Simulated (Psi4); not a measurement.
C$_{3}$H$_{6}$Cl, charge +1, singlet, at a GFN2-xTB geometry (a state made from the parent by changing its charge); B3LYP/STO-3G (Psi4).

Here is a job for Psi4.
```
memory 2 GB

molecule {
1 1
  C    -1.07175812    0.22592028   -1.22993607
  C     0.05452937    0.08696644   -0.32398934
  C     1.41248998    0.31471623   -0.78567211
  Cl   -0.21158326   -0.33507559    1.24940613
  H    -1.38008408    1.28080775   -1.23721118
  H    -0.79585246   -0.00096702   -2.26031663
  H    -1.94708572   -0.34181909   -0.91872643
  H     1.80922614   -0.63456906   -1.17219178
  H     2.09125907    0.61704149    0.01054638
  H     1.44788511    1.01017346   -1.62441962
}

set basis sto-3g
set dft_radial_scheme multiexp

energy('b3lyp')
print_variables()
```

**Question.** Predict the main parts of the log of this Psi4 run.

**Answer.** 
```
   => Loading Basis Set <=

    Name: STO-3G
    Role: ORBITAL
    Keyword: BASIS

         ---------------------------------------------------------
                                   SCF
               by Justin Turney, Rob Parrish, Andy Simmonett
                          and Daniel G. A. Smith
                              RKS Reference
         ---------------------------------------------------------

  ==> Geometry <==

    Molecular point group: c1
    Full point group: C1

    Geometry (in Angstrom), charge = 1, multiplicity = 1:

       Center              X                  Y                   Z               Mass
    ------------   -----------------  -----------------  -----------------  -----------------
         C           -1.053310573032     0.255007797039    -1.338439139599    12.000000000000
         C            0.072976916968     0.116053957039    -0.432492409599    12.000000000000
         C            1.430937526968     0.343803747039    -0.894175179599    12.000000000000
         CL          -0.193135713032    -0.305988072961     1.140903060401    34.968852682000
         H           -1.361636533032     1.309895267039    -1.345714249599     1.007825032230
         H           -0.777404913032     0.028120497039    -2.368819699599     1.007825032230
         H           -1.928638173032    -0.312731572961    -1.027229499599     1.007825032230
         H            1.827673686968    -0.605481542961    -1.280694849599     1.007825032230
         H            2.109706616968     0.646129007039    -0.097956689599     1.007825032230
         H            1.466332656968     1.039260977039    -1.732922689599     1.007825032230

  Running in c1 symmetry.

  Rotational constants: A =      0.29262  B =      0.16475  C =      0.10952 [cm^-1]
  Rotational constants: A =   8772.48600  B =   4939.11173  C =   3283.33170 [MHz]
  Nuclear repulsion =  159.899450214143087

  Charge       = 1
  Multiplicity = 1
  Electrons    = 40
  Nalpha       = 20
  Nbeta        = 20

  ==> Algorithm <==

  SCF Algorithm Type is DF.
  DIIS enabled.
  MOM disabled.
  Fractional occupation disabled.
  Guess Type is SAD.
  Energy threshold   = 1.00e-06
  Density threshold  = 1.00e-06
  Integral threshold = 1.00e-12

  ==> Primary Basis <==

  Basis Set: STO-3G
    Blend: STO-3G
    Number of shells: 20
    Number of basis functions: 30
    Number of Cartesian functions: 30
    Spherical Harmonics?: true
    Max angular momentum: 1

  ==> DFT Potential <==

   => LibXC <=

    Version 7.1.2
    S. Lehtola, C. Steigemann, M. J. T. Oliveira, and M. A. L. Marques,  SoftwareX 7, 1–5 (2018) (10.1016/j.softx.2017.11.002)

   => Composite Functional: B3LYP <=

    B3LYP Hyb-GGA Exchange-Correlation Functional

    P. J. Stephens, F. J. Devlin, C. F. Chabalowski, and M. J. Frisch,  J. Phys. Chem. 98, 11623 (1994) (10.1021/j100096a001)

    Deriv               =              1
    GGA                 =           TRUE
    Meta                =          FALSE

    Exchange Hybrid     =           TRUE
    MP2 Hybrid          =          FALSE

   => Exchange Functionals <=

    0.0800   Slater exchange
    0.7200         Becke 88

   => Exact (HF) Exchange <=

    0.2000               HF

   => Correlation Functionals <=

    0.1900   Vosko, Wilk & Nusair (VWN5_RPA)
    0.8100   Lee, Yang & Parr

   => LibXC Density Thresholds  <==

    XC_HYB_GGA_XC_B3LYP:  1.00E-15

   => Molecular Quadrature <=

    Radial Scheme          =       MULTIEXP
    Pruning Scheme         =           NONE
    Nuclear Scheme         =       TREUTLER

    Blocking Scheme        =         OCTREE
    BS radius alpha        =              1
    Pruning alpha          =              1
    Radial Points          =             75
    Spherical Points       =            302
    Total Points           =         224169
    Total Blocks           =           1697
    Max Points             =            256
    Max Functions          =             29
[...]

  ==> Integral Setup <==

  SCF_SUBTYPE=INCORE selected. In-core MEM_DF algorithm will be used.
  Using in-core AOs.

  ==> MemDFJK: Density-Fitted J/K Matrices <==

    J tasked:                   Yes
    K tasked:                   Yes
    wK tasked:                   No
    Algorithm:                 Core
    Schwarz Cutoff:           1E-12
    Mask sparsity (%):       2.6667
    Fitting Condition:        1E-10

   => Auxiliary Basis Set <=

  Basis Set: (STO-3G AUX)
    Blend: DEF2-UNIVERSAL-JKFIT
    Number of shells: 149
    Number of basis functions: 461
    Number of Cartesian functions: 542
    Spherical Harmonics?: true
    Max angular momentum: 4

  Minimum eigenvalue in the overlap matrix is 2.0070849907E-01.
  Reciprocal condition number of the overlap matrix is 8.1370485777E-02.
    Using symmetric orthogonalization.

  ==> Pre-Iterations <==

  SCF Guess: Superposition of Atomic Densities via on-the-fly atomic UHF (no occupation information).

   -------------------------
    Irrep   Nso     Nmo
   -------------------------
     A         30      30
   -------------------------
    Total      30      30
   -------------------------

  ==> Iterations <==

                           Total Energy        Delta E     RMS |[F,P]|

   @DF-RKS iter SAD:  -569.96253705913114   -5.69963e+02   0.00000e+00
   @DF-RKS iter   1:  -571.27680690423779   -1.31427e+00   1.41242e-02 ADIIS/DIIS
   @DF-RKS iter   2:  -570.93010222611861    3.46705e-01   2.81033e-02 ADIIS/DIIS
   @DF-RKS iter   3:  -571.40163190308294   -4.71530e-01   1.94845e-03 ADIIS/DIIS
   @DF-RKS iter   4:  -571.40502060306108   -3.38870e-03   4.64472e-04 ADIIS/DIIS
   @DF-RKS iter   5:  -571.40518817274585   -1.67570e-04   1.22993e-04 ADIIS/DIIS
   @DF-RKS iter   6:  -571.40519699821220   -8.82547e-06   1.03396e-05 DIIS
   @DF-RKS iter   7:  -571.40519706167777   -6.34656e-08   2.24270e-06 DIIS
   @DF-RKS iter   8:  -571.40519706471287   -3.03510e-09   3.05462e-07 DIIS
  Energy and wave function converged.

  ==> Post-Iterations <==

   Electrons on quadrature grid:
      Ntotal   =   39.9999717725 ; deviation = -2.823e-05

    Orbital Energies [Eh]
    ---------------------

    Doubly Occupied:

[...]
    Virtual:

[...]
      30A      0.279131

    Final Occupation by Irrep:
              A
    DOCC [    20 ]
    NA   [    20 ]
    NB   [    20 ]

  @DF-RKS Final Energy:  -571.40519706471287

   => Energetics <=

    Nuclear Repulsion Energy =            159.8994502141430871
    One-Electron Energy =               -1090.6014407791178655
    Two-Electron Energy =                 396.5274934969210676
    DFT Exchange-Correlation Energy =     -37.2306999966592116
    Empirical Dispersion Energy =           0.0000000000000000
    VV10 Nonlocal Energy =                  0.0000000000000000
    Total Energy =                       -571.4051970647128655

Computation Completed

Properties will be evaluated at   0.000000,   0.000000,   0.000000 [a0]

Properties computed using the SCF density matrix

 Multipole Moments:

 ------------------------------------------------------------------------------------
     Multipole            Electronic (a.u.)      Nuclear  (a.u.)        Total (a.u.)
 ------------------------------------------------------------------------------------

 L = 1.  Multiply by 2.5417464519 to convert [e a0] to [Debye]
 Dipole X            :         -1.2075352            1.4292933            0.2217581
 Dipole Y            :         -1.9097039            2.2536655            0.3439615
 Dipole Z            :          7.1214032           -8.4066848           -1.2852817
 Magnitude           :                                                    1.3488644

 ------------------------------------------------------------------------------------

  Variable Map:
  ----------------------------------------------------------------------------
[...]
  Array Variable Map:
  ----------------------------------------------------------------------------
[...]
[...]
```
